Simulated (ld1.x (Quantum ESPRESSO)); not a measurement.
## Pseudopotential generation for Fm: PAW, PBE, fully relativistic.

ld1.x (Quantum ESPRESSO) 7.5 was run on this input:

```
&input
   title='Fm', zed=100., rel=2, dft='PBE', iswitch=3,
   config='[Rn] 5f12 6d1 7s1 7p0', rel_dist='average',
   nld=7, rlderiv=5.00, eminld=-6.0, emaxld=5.0, deld=0.02
 /
 &inputp
   pseudotype=3, lpaw=.true., tm=.true., lloc=-2, rcloc=1.00,
   nlcc=.true., rcore=0.95,
   which_augfun='PSQ', rmatch_augfun_nc=.true.,
   file_pseudopw='Fm.UPF', file_wfcaegen='ae.wfc', file_wfcncgen='nc.wfc', file_beta='beta', file_chi='chi', file_wfcusgen='us.wfc'
 /
8
6S  1  0   2.00   0.00  1.60  1.75  0.0
7S  2  0   1.00   0.00  1.60  1.75  0.0
6P  2  1   6.00   0.00  2.45  3.30  0.0
7P  3  1   0.00   0.00  2.45  3.30  0.0
6D  3  2   1.00   0.00  3.80  4.60  0.0
6D  3  2   0.00   0.50  3.80  4.60  0.0
5F  4  3  12.00   0.00  0.85  1.05  0.0
5F  4  3   0.00   1.05  0.85  1.05  0.0
 &test
   configts(1)='5f12 6s2 6p6 6d1 7s1 7p0'
 /
```

Command:

```bash
ld1.x < Fm.in > Fm.out
```

Resulting log (shortened: banner, matrices, multipoles, cross overlaps and the repeated all-electron block are left out):

```
Program LD1 v.7.5
 classical turning point too close to mesh           7           0          -1
 classical turning point too close to mesh           7           1           1
 classical turning point too close to mesh           7           1          -2
     --------------------------- All-electron run ----------------------------

     Fm
     dirac relativistic calculation

     atomic number is100.00
     dft =PBE   lsd =0 sic =0 latt =0  beta=0.20 tr2=1.0E-14
     Exchange-correlation= PBE
                           (   1   4   3   4   0   0   0)
     mesh =1297 r(mesh) =  98.97129 a.u. xmin = -7.00 dx = 0.01250
     1 Ry =  13.60569312 eV, c = 137.03599908

     n l j   nl                  e(Ry)          e(Ha)          e(eV)
     Spin orbit split results
     1 0 0.5 1S 1( 2.00)    -10478.5144     -5239.2572   -142567.4511
     2 0 0.5 2S 1( 2.00)     -2021.6088     -1010.8044    -27505.3884
     2 1 0.5 2P 1( 2.00)     -1953.1122      -976.5561    -26573.4453
     2 1 1.5 2P 1( 4.00)     -1522.6739      -761.3370    -20717.0341
     3 0 0.5 3S 1( 2.00)      -523.3094      -261.6547     -7119.9865
     3 1 0.5 3P 1( 2.00)      -492.4328      -246.2164     -6699.8889
     3 1 1.5 3P 1( 4.00)      -391.0769      -195.5384     -5320.8717
     4 0 0.5 4S 1( 2.00)      -139.4582       -69.7291     -1897.4258
     4 1 0.5 4P 1( 2.00)      -125.2623       -62.6312     -1704.2807
     4 1 1.5 4P 1( 4.00)       -97.7474       -48.8737     -1329.9209
     3 2 1.5 3D 1( 4.00)      -344.3739      -172.1869     -4685.4450
     3 2 2.5 3D 1( 6.00)      -324.9422      -162.4711     -4421.0645
     5 0 0.5 5S 1( 2.00)       -31.9685       -15.9842      -434.9531
     5 1 0.5 5P 1( 2.00)       -26.1390       -13.0695      -355.6394
     5 1 1.5 5P 1( 4.00)       -19.0177        -9.5089      -258.7492
     4 2 1.5 4D 1( 4.00)       -75.8675       -37.9338     -1032.2302
     4 2 2.5 4D 1( 6.00)       -70.9937       -35.4968      -965.9180
     6 0 0.5 6S 1( 2.00)        -4.3945        -2.1972       -59.7902
     5 2 1.5 5D 1( 4.00)       -10.6207        -5.3103      -144.5017
     5 2 2.5 5D 1( 6.00)        -9.5701        -4.7851      -130.2082
     4 3 2.5 4F 1( 6.00)       -42.1621       -21.0810      -573.6443
     4 3 3.5 4F 1( 8.00)       -40.8085       -20.4042      -555.2275
     6 1 0.5 6P 1( 2.00)        -2.6772        -1.3386       -36.4250
     6 1 1.5 6P 1( 4.00)        -1.6051        -0.8025       -21.8379
     5 3 2.5 5F 1( 5.14)        -0.4440        -0.2220        -6.0412
     5 3 3.5 5F 1( 6.86)        -0.3004        -0.1502        -4.0874
     6 2 1.5 6D 1( 0.40)        -0.0713        -0.0357        -0.9706
     6 2 2.5 6D 1( 0.60)        -0.0453        -0.0226        -0.6157
     7 0 0.5 7S 1( 1.00)        -0.3138        -0.1569        -4.2695
     7 1 0.5 7P 1( 0.00)        -0.1113        -0.0556        -1.5137
     7 1 1.5 7P 1( 0.00)        -0.0707        -0.0353        -0.9618
     Averaged results
     1 0     1S 1( 2.00)    -10478.5144     -5239.2572   -142567.4511
     2 0     2S 1( 2.00)     -2021.6088     -1010.8044    -27505.3884
     2 1     2P 1( 6.00)     -1666.1534      -833.0767    -22669.1712
     3 0     3S 1( 2.00)      -523.3094      -261.6547     -7119.9865
     3 1     3P 1( 6.00)      -424.8622      -212.4311     -5780.5441
     4 0     4S 1( 2.00)      -139.4582       -69.7291     -1897.4258
     4 1     4P 1( 6.00)      -106.9190       -53.4595     -1454.7075
     3 2     3D 1(10.00)      -332.7149      -166.3574     -4526.8167
     5 0     5S 1( 2.00)       -31.9685       -15.9842      -434.9531
     5 1     5P 1( 6.00)       -21.3915       -10.6957      -291.0459
     4 2     4D 1(10.00)       -72.9432       -36.4716      -992.4429
     6 0     6S 1( 2.00)        -4.3945        -2.1972       -59.7902
     5 2     5D 1(10.00)        -9.9903        -4.9952      -135.9256
     4 3     4F 1(14.00)       -41.3886       -20.6943      -563.1204
     6 1     6P 1( 6.00)        -1.9624        -0.9812       -26.7003
     5 3     5F 1(12.00)        -0.3620        -0.1810        -4.9247
     6 2     6D 1( 1.00)        -0.0557        -0.0278        -0.7577
     7 0     7S 1( 1.00)        -0.3138        -0.1569        -4.2695
     7 1     7P 1( 0.00)        -0.0842        -0.0421        -1.1458

     final scf error:  5.8E-15 reached in  36 iterations

     Etot =  -69846.151777 Ry,  -34923.075888 Ha, -950305.306899 eV

     Ekin =   90596.868220 Ry,   45298.434110 Ha, 1232633.186907 eV
     Encl = -185046.049243 Ry,  -92523.024621 Ha,-2517679.759620 eV
     Eh   =   25726.304417 Ry,   12863.152208 Ha,  350024.203083 eV
     Exc  =   -1123.275171 Ry,    -561.637585 Ha,  -15282.937269 eV

     normalization and overlap integrals

     s(1S/1S) =  1.000000  <r> =   0.0120  <r2> =    0.0002  r(max) =   0.0069
     s(2S/2S) =  1.000000  <r> =   0.0494  <r2> =    0.0030  r(max) =   0.0421
     s(2P/2P) =  1.000000  <r> =   0.0395  <r2> =    0.0020  r(max) =   0.0300
     s(2P/2P) =  1.000000  <r> =   0.0509  <r2> =    0.0032  r(max) =   0.0396
     s(3S/3S) =  1.000000  <r> =   0.1292  <r2> =    0.0193  r(max) =   0.1203
     s(3P/3P) =  1.000000  <r> =   0.1208  <r2> =    0.0172  r(max) =   0.1116
     s(3P/3P) =  1.000000  <r> =   0.1412  <r2> =    0.0232  r(max) =   0.1313
     s(4S/4S) =  1.000000  <r> =   0.2788  <r2> =    0.0879  r(max) =   0.2678
     s(4P/4P) =  1.000000  <r> =   0.2759  <r2> =    0.0869  r(max) =   0.2611
     s(4P/4P) =  1.000000  <r> =   0.3148  <r2> =    0.1126  r(max) =   0.2996
     s(3D/3D) =  1.000000  <r> =   0.1211  <r2> =    0.0172  r(max) =   0.0997
     s(3D/3D) =  1.000000  <r> =   0.1270  <r2> =    0.0188  r(max) =   0.1049
     s(5S/5S) =  1.000000  <r> =   0.5668  <r2> =    0.3594  r(max) =   0.5460
     s(5P/5P) =  1.000000  <r> =   0.5842  <r2> =    0.3836  r(max) =   0.5528
     s(5P/5P) =  1.000000  <r> =   0.6658  <r2> =    0.4979  r(max) =   0.6265
     s(4D/4D) =  1.000000  <r> =   0.3084  <r2> =    0.1096  r(max) =   0.2850
     s(4D/4D) =  1.000000  <r> =   0.3195  <r2> =    0.1174  r(max) =   0.2959
     s(6S/6S) =  1.000000  <r> =   1.2543  <r2> =    1.7614  r(max) =   1.1415
     s(5D/5D) =  1.000000  <r> =   0.7281  <r2> =    0.6023  r(max) =   0.6669
     s(5D/5D) =  1.000000  <r> =   0.7560  <r2> =    0.6495  r(max) =   0.6923
     s(4F/4F) =  1.000000  <r> =   0.3022  <r2> =    0.1062  r(max) =   0.2484
     s(4F/4F) =  1.000000  <r> =   0.3075  <r2> =    0.1098  r(max) =   0.2515
     s(6P/6P) =  1.000000  <r> =   1.4036  <r2> =    2.2242  r(max) =   1.2459
     s(6P/6P) =  1.000000  <r> =   1.6994  <r2> =    3.2774  r(max) =   1.4657
     s(5F/5F) =  1.000000  <r> =   1.1042  <r2> =    1.5293  r(max) =   0.8145
     s(5F/5F) =  1.000000  <r> =   1.1559  <r2> =    1.7060  r(max) =   0.8351
     s(6D/6D) =  1.000000  <r> =   3.9164  <r2> =   20.2777  r(max) =   2.2987
     s(6D/6D) =  1.000000  <r> =   4.7309  <r2> =   30.1443  r(max) =   2.6047
     s(7S/7S) =  1.000000  <r> =   3.8561  <r2> =   17.0070  r(max) =   3.1814
     s(7P/7P) =  1.000000  <r> =   5.5197  <r2> =   35.6539  r(max) =   4.3485
     s(7P/7P) =  1.000000  <r> =   6.9179  <r2> =   55.9251  r(max) =   5.4457

     ------------------------ End of All-electron run ------------------------

     --------------------- Generating PAW atomic setup --------------------

      Generating local potential from pseudized AE potential:
      Matching radius rcloc =   1.0000
      Enforcing V''(0)=0 (lloc=-2)

      Local pseudo, rcloc= 0.995 Estimated cut-off energy=    32.31 Ry

      Computing core charge for nlcc:

       r > 0.96 : true rho core
       r < 0.96 : rho core = a sin(br)/r    a=  30.26  b=   2.80

      Integrated core pseudo-charge :  13.37

     Fully relativistic calculation: |psi|^2

     Wfc 6S LC norm =  0.99959506 SC norm =  0.00040494 missing  0.00000000
     Speed at rcutus      0.672 a.u.,  v/c =  0.004905,  (v/c)^2 = -0.00002406

     Wfc 7S LC norm =  0.99996340 SC norm =  0.00003613 missing  0.00000047
     Speed at rcutus      0.305 a.u.,  v/c =  0.002227,  (v/c)^2 =  0.00000496

     Wfc 6P LC norm =  0.99967997 SC norm =  0.00032003 missing  0.00000000
     Speed at rcutus      0.122 a.u.,  v/c =  0.000894,  (v/c)^2 = -0.00000080

     Wfc 6P LC norm =  0.99978516 SC norm =  0.00021484 missing  0.00000000
     Speed at rcutus      0.190 a.u.,  v/c =  0.001385,  (v/c)^2 = -0.00000192

     Wfc 7P LC norm =  0.99998402 SC norm =  0.00001592 missing  0.00000006
     Speed at rcutus      0.299 a.u.,  v/c =  0.002183,  (v/c)^2 =  0.00000476

     Wfc 7P LC norm =  0.99998998 SC norm =  0.00000880 missing  0.00000122
     Speed at rcutus      0.200 a.u.,  v/c =  0.001462,  (v/c)^2 =  0.00000214

     Wfc 6D LC norm =  0.99995508 SC norm =  0.00004491 missing  0.00000001
     Speed at rcutus      0.192 a.u.,  v/c =  0.001400,  (v/c)^2 =  0.00000196

     Wfc 6D LC norm =  0.99996852 SC norm =  0.00003026 missing  0.00000122
     Speed at rcutus      0.207 a.u.,  v/c =  0.001513,  (v/c)^2 =  0.00000229

     Wfc 5F LC norm =  0.99948017 SC norm =  0.00051983 missing  0.00000000
     Speed at rcutus      3.265 a.u.,  v/c =  0.023828,  (v/c)^2 =  0.00056778

     Wfc 5F LC norm =  0.99951224 SC norm =  0.00048776 missing  0.00000001
     Speed at rcutus      3.267 a.u.,  v/c =  0.023839,  (v/c)^2 =  0.00056827
      Wfc-us  6S rcutus= 1.768  Estimated cut-off energy=    17.17 Ry
      Wfc-us  7S rcutus= 1.768  Estimated cut-off energy=    32.53 Ry
      Wfc-us  6P rcutus= 3.303  Estimated cut-off energy=     8.43 Ry
      Wfc-us  6P rcutus= 3.303  Estimated cut-off energy=     8.09 Ry
      Wfc-us  7P rcutus= 3.303  Estimated cut-off energy=     6.50 Ry
      Wfc-us  7P rcutus= 3.303  Estimated cut-off energy=    15.16 Ry
      Wfc-us  6D rcutus= 4.571  Estimated cut-off energy=     5.50 Ry
      Wfc-us  6D rcutus= 4.571  Estimated cut-off energy=     5.43 Ry
      Wfc-us  6D rcutus= 4.571  Estimated cut-off energy=    10.45 Ry
      Wfc-us  6D rcutus= 4.571  Estimated cut-off energy=    10.28 Ry
      Wfc-us  5F rcutus= 1.046  Estimated cut-off energy=   142.37 Ry
      Wfc-us  5F rcutus= 1.046  Estimated cut-off energy=   142.03 Ry
      Wfc-us  5F rcutus= 1.046  Estimated cut-off energy=   147.15 Ry
      Wfc-us  5F rcutus= 1.046  Estimated cut-off energy=   146.07 Ry

     Required augmentation: PSQ   radius:    4.600000
      Problem with multipole  6  1:  9  2 l3=  1     -0.0000120
      Problem with multipole  6  1:  9  2 l3=  3     -0.0000722
      Problem with multipole  6  1: 10  2 l3=  3      0.0000214

     Q pseudized with Bessel functions
     Expected ecutrho=     976.1893 due to l1=  3   l2=  3

     Estimated PAW energy =-1401.456521 Ryd

     ------------------- End of pseudopotential generation -------------------

 classical turning point too close to mesh           7           0          -1
 classical turning point too close to mesh           7           1           1
 classical turning point too close to mesh           7           1          -2
     Computing logarithmic derivative in   5.02085

       Warning: n=3, l=1 expected 1 nodes, found 0
       Setting wfc to zero for this iteration
       (This warning will only be printed once per wavefunction)

       Zero norm: self consistency problem; state:  9 (l=  1, j=0.5)
     Computing logarithmic derivative in   5.02085
     Computing the partial wave expansion
     R is outside the sphere for l=    0 j= 0.50
     R is outside the sphere for l=    0 j= 0.50
     R is outside the sphere for l=    1 j= 0.50
     R is outside the sphere for l=    1 j= 0.50
     R is outside the sphere for l=    1 j= 1.50
     R is outside the sphere for l=    1 j= 1.50
     R is outside the sphere for l=    2 j= 1.50
     R is outside the sphere for l=    2 j= 1.50
     R is outside the sphere for l=    2 j= 2.50
     R is outside the sphere for l=    2 j= 2.50
     R is outside the sphere for l=    3 j= 2.50
     R is outside the sphere for l=    3 j= 2.50
     R is outside the sphere for l=    3 j= 3.50
     R is outside the sphere for l=    3 j= 3.50

     ---------------------- Testing the pseudopotential ----------------------

     Fm
     dirac relativistic calculation

     atomic number is100.00   valence charge is 22.00
     dft = SLA  PW   PBX  PBC   lsd =0 sic =0 latt =0  beta=0.20 tr2=1.0E-14
     mesh =1297 r(mesh) =  98.97129 xmin = -7.00 dx = 0.01250

     n l  j  nl             e AE (Ry)       e PS (Ry)    De AE-PS (Ry)
     4 3 2.5 5F   1( 5.14)       -0.44402       -0.44387       -0.00015
     4 3 3.5 5F   1( 6.86)       -0.30042       -0.30046        0.00005
     1 0 0.5 6S   1( 2.00)       -4.39450       -4.39450        0.00001
     2 1 0.5 6P   1( 2.00)       -2.67719       -2.67719        0.00001
     2 1 1.5 6P   1( 4.00)       -1.60506       -1.60506        0.00001
     3 2 1.5 6D   1( 0.40)       -0.07134       -0.07134        0.00000
     3 2 2.5 6D   1( 0.60)       -0.04525       -0.04525        0.00000
     2 0 0.5 7S   1( 1.00)       -0.31381       -0.31380       -0.00000
     3 1 0.5 7P   1( 0.00)       -0.11125       -0.11125        0.00000
     3 1 1.5 7P   1( 0.00)       -0.07069       -0.07069       -0.00000

     eps = 2.3E-15  iter = 13

     Etot =  -69846.151777 Ry,  -34923.075888 Ha, -950305.306899 eV
     Etotps = -1401.456022 Ry,    -700.728011 Ha,  -19067.780561 eV

     Ekin =     662.455897 Ry,     331.227949 Ha,    9013.171648 eV
     Encl =   -1249.148193 Ry,    -624.574097 Ha,  -16995.526984 eV
     Ehrt =     308.511481 Ry,     154.255740 Ha,    4197.512532 eV
     Ecxc =   -1123.275207 Ry,    -561.637603 Ha,  -15282.937756 eV
     (Ecc =     -29.883314 Ry,     -14.941657 Ha,    -406.583204 eV)

     ---------------------- End of pseudopotential test ----------------------
```

Generation and configuration tests took about 6.1 s on one core of a shared server CPU.

Transferability test of the new file with ld1.x, input:

```
&input
   title='Fm', zed=100., rel=2, dft='PBE', iswitch=2,
   config='[Rn] 5f12 6d1 7s1 7p0', rel_dist='average'
 /
 &test
   file_pseudo='Fm.UPF', nconf=8,
   configts(1)='5f12 6s2 6p6 6d1 7s1 7p0',
   configts(2)='5f12 6s2 6p6 6d0 7s2 7p0',
   configts(3)='5f12 6s2 6p6 6d0 7s1 7p0',
   configts(4)='5f12 6s2 6p6 6d0 7s0 7p0',
   configts(5)='5f12 6s2 6p6 6d0 7s1.5 7p0',
   configts(6)='5f12 6s2 6p6 6d0 7s0 7p1',
   configts(7)='5f11 6s2 6p6 6d0 7s0 7p0',
   configts(8)='5f10 6s2 6p6 6d0 7s0 7p0'
 /
```

```bash
ld1.x < Fm.test.in > Fm.test.out
```

Pseudopotential blocks of its output, shortened (energy terms left out; the distinct warnings before each block abridged to one line each):

```
     Warning: n=3, l=1 expected 1 nodes, found 0
     ---------------------- Testing the pseudopotential ----------------------

     n l  j  nl             e AE (Ry)       e PS (Ry)    De AE-PS (Ry)
     4 3 2.5 5F   1( 5.14)       -0.44402       -0.44387       -0.00015
     4 3 3.5 5F   1( 6.86)       -0.30042       -0.30046        0.00005
     1 0 0.5 6S   1( 2.00)       -4.39450       -4.39450        0.00001
     2 1 0.5 6P   1( 2.00)       -2.67719       -2.67719        0.00001
     2 1 1.5 6P   1( 4.00)       -1.60506       -1.60506        0.00001
     3 2 1.5 6D   1( 0.40)       -0.07134       -0.07134        0.00000
     3 2 2.5 6D   1( 0.60)       -0.04525       -0.04525        0.00000
     2 0 0.5 7S   1( 1.00)       -0.31381       -0.31380       -0.00000
     3 1 0.5 7P   1( 0.00)       -0.11125       -0.11125        0.00000
     3 1 1.5 7P   1( 0.00)       -0.07069       -0.07069       -0.00000

     eps = 1.3E-15  iter = 13

     Etot =  -69846.151777 Ry,  -34923.075888 Ha, -950305.306899 eV
     Etotps = -1401.456022 Ry,    -700.728011 Ha,  -19067.780563 eV

     ---------------------- End of pseudopotential test ----------------------

          Warning: n=2, l=1 expected 0 nodes, found 1
     Warning: n=3, l=2 expected 0 nodes, found 1
     ---------------------- Testing the pseudopotential ----------------------

     n l  j  nl             e AE (Ry)       e PS (Ry)    De AE-PS (Ry)
     4 3 2.5 5F   1( 5.14)       -0.43519       -0.43650        0.00131
     4 3 3.5 5F   1( 6.86)       -0.29153       -0.29295        0.00142
     1 0 0.5 6S   1( 2.00)       -4.38779       -4.38867        0.00088
     2 1 0.5 6P   1( 2.00)       -2.66949       -2.67055        0.00106
     2 1 1.5 6P   1( 4.00)       -1.59477       -1.59544        0.00067
     3 2 1.5 6D   1( 0.00)       -0.05592       -0.05602        0.00010
     3 2 2.5 6D   1( 0.00)       -0.02900       -0.03114        0.00214
     2 0 0.5 7S   1( 2.00)       -0.29883       -0.29878       -0.00005
     3 1 0.5 7P   1( 0.00)       -0.09471       -0.09471        0.00000
     3 1 1.5 7P   1( 0.00)       -0.05239       -0.04283       -0.00956  !

     eps = 4.9E-15  iter = 19

     Etot =  -69846.410181 Ry,  -34923.205091 Ha, -950308.822666 eV
     Etotps = -1401.714396 Ry,    -700.857198 Ha,  -19071.295924 eV
     dEtot_ae =      -0.258404 Ry
     dEtot_ps =      -0.258374 Ry,   Delta E=      -0.000030 Ry

     ---------------------- End of pseudopotential test ----------------------

          ---------------------- Testing the pseudopotential ----------------------

     n l  j  nl             e AE (Ry)       e PS (Ry)    De AE-PS (Ry)
     4 3 2.5 5F   1( 5.14)       -0.93520       -0.93885        0.00366
     4 3 3.5 5F   1( 6.86)       -0.79118       -0.79493        0.00375
     1 0 0.5 6S   1( 2.00)       -4.89103       -4.89421        0.00318
     2 1 0.5 6P   1( 2.00)       -3.17296       -3.17614        0.00318
     2 1 1.5 6P   1( 4.00)       -2.09580       -2.09813        0.00233
     3 2 1.5 6D   1( 0.00)       -0.48723       -0.56599        0.07876  !
     3 2 2.5 6D   1( 0.00)       -0.44261       -0.44261        0.00000
     2 0 0.5 7S   1( 1.00)       -0.70450       -0.70490        0.00040
     3 1 0.5 7P   1( 0.00)       -0.44215       -0.44215        0.00000
     3 1 1.5 7P   1( 0.00)       -0.36019       -0.32982       -0.03037  !

     eps = 1.0E-14  iter = 19

     Etot =  -69845.913340 Ry,  -34922.956670 Ha, -950302.062803 eV
     Etotps = -1401.217368 Ry,    -700.608684 Ha,  -19064.533505 eV
     dEtot_ae =       0.238437 Ry
     dEtot_ps =       0.238654 Ry,   Delta E=      -0.000218 Ry

     ---------------------- End of pseudopotential test ----------------------

          ---------------------- Testing the pseudopotential ----------------------

     n l  j  nl             e AE (Ry)       e PS (Ry)    De AE-PS (Ry)
     4 3 2.5 5F   1( 5.14)       -1.51229       -1.52244        0.01015  !
     4 3 3.5 5F   1( 6.86)       -1.36769       -1.37783        0.01013  !
     1 0 0.5 6S   1( 2.00)       -5.47261       -5.48190        0.00929  !
     2 1 0.5 6P   1( 2.00)       -3.75356       -3.76225        0.00869  !
     2 1 1.5 6P   1( 4.00)       -2.67010       -2.67668        0.00658  !
     3 2 1.5 6D   1( 0.00)       -0.99370       -0.99370        0.00000
     3 2 2.5 6D   1( 0.00)       -0.93562       -1.11754        0.18192  !
     2 0 0.5 7S   1( 0.00)       -1.15912       -1.16124        0.00212
     3 1 0.5 7P   1( 0.00)       -0.83763       -0.83763        0.00000
     3 1 1.5 7P   1( 0.00)       -0.70911       -0.63524       -0.07386  !

     eps = 6.7E-15  iter = 14

     Etot =  -69844.983718 Ry,  -34922.491859 Ha, -950289.414645 eV
     Etotps = -1400.286609 Ry,    -700.143304 Ha,  -19051.869886 eV
     dEtot_ae =       1.168059 Ry
     dEtot_ps =       1.169413 Ry,   Delta E=      -0.001354 Ry

     ---------------------- End of pseudopotential test ----------------------

          ---------------------- Testing the pseudopotential ----------------------

     n l  j  nl             e AE (Ry)       e PS (Ry)    De AE-PS (Ry)
     4 3 2.5 5F   1( 5.14)       -0.67413       -0.67622        0.00208
     4 3 3.5 5F   1( 6.86)       -0.53033       -0.53251        0.00218
     1 0 0.5 6S   1( 2.00)       -4.62816       -4.62981        0.00165
     2 1 0.5 6P   1( 2.00)       -2.91007       -2.91185        0.00178
     2 1 1.5 6P   1( 4.00)       -1.83454       -1.83578        0.00123
     3 2 1.5 6D   1( 0.00)       -0.25995       -0.29793        0.03798  !
     3 2 2.5 6D   1( 0.00)       -0.22294       -0.22294        0.00000
     2 0 0.5 7S   1( 1.50)       -0.49446       -0.49452        0.00007
     3 1 0.5 7P   1( 0.00)       -0.26007       -0.26007        0.00000
     3 1 1.5 7P   1( 0.00)       -0.19753       -0.17918       -0.01835  !

     eps = 5.2E-15  iter = 20

     Etot =  -69846.212520 Ry,  -34923.106260 Ha, -950306.133347 eV
     Etotps = -1401.516731 Ry,    -700.758366 Ha,  -19068.606553 eV
     dEtot_ae =      -0.060743 Ry
     dEtot_ps =      -0.060709 Ry,   Delta E=      -0.000034 Ry

     ---------------------- End of pseudopotential test ----------------------
```

The test run then stopped with an error in new_paw_hamiltonian: “negative rho”.
